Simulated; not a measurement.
Gas-phase electronic energies from the program, PBE0-D4/def2-TZVP geometries. CCSD(T)/CBS is the MP2 limit (def2-TZVPP, def2-QZVPP) plus CCSD(T) − MP2 in def2-TZVPP, frozen cores. Functionals use def2-TZVPP. B3LYP here is the variant with VWN-RPA as its local correlation; programs differ in this. Each species was taken in one conformer, which may not be the lowest.

`C=C[SiH](F)N[SiH2]Cl` + `O[SiH2][SiH3]` → `C=CO[SiH2][SiH3]` + `F[SiH2]N[SiH2]Cl`  (substitution at a C–Si bond)

```csv
level,ΔE (kJ/mol),difference from CCSD(T)/CBS
PBE-D4,66.3,-10.3
r2SCAN-D4,69.8,-6.8
PBE0-D4,70.1,-6.5
B3LYP-D4,67.1,-9.5
ωB97X-V,68.1,-8.5
ωB97M-V,72.9,-3.7
B2PLYP,67.0,-9.6
PBE,62.5,-14.1
r2SCAN,68.7,-7.9
PBE0,66.7,-9.9
B3LYP,61.0,-15.6
HF/def2-TZVPP,62.6,-14.0
MP2/def2-TZVPP,77.3,0.7
SCS-MP2/def2-TZVPP,72.2,-4.4
CCSD/def2-TZVPP,72.7,-3.9
CCSD(T)/def2-TZVPP,73.0,-3.6
HF/def2-QZVPP,61.8,-14.8
MP2/def2-QZVPP,79.1,2.5
SCS-MP2/def2-QZVPP,74.1,-2.5
HF/CBS(def2),61.7,-14.9
MP2/CBS(def2),80.9,4.3
CCSD/CBS(def2),76.3,-0.3
CCSD(T)/CBS,76.6,0
```

Largest T1 diagnostic among the species: 0.013.

In def2-TZVPP, CCSD(T) changes the Hartree–Fock value by +10.4 kJ/mol (the triples alone add +0.4 kJ/mol) and MP2 changes it by +14.7 kJ/mol. From PBE to PBE0 (25 % exact exchange), in def2-TZVPP and without D4, ΔE moves by +4.2 kJ/mol.

CCSD(T)/CBS has its own doubt, a few kJ/mol and more with outer-core shells, so smaller differences from it don't rank the levels.

Wall-clock times of runs on species here (9 to 14 atoms): PBE-D4/def2-TZVPP single point (4 runs), 2.2 to 3.3 s each on 2 to 4 threads, plus one NVIDIA H100 GPU for one of the runs; PBE0-D4/def2-TZVP vibrational analysis (3 runs), 80 s to 3.8 min each on 2 to 4 threads. They ran on AMD EPYC 7R13 or Arm Neoverse V1 (where recorded). Some hosts and some GPUs were shared, and the program was a development build.
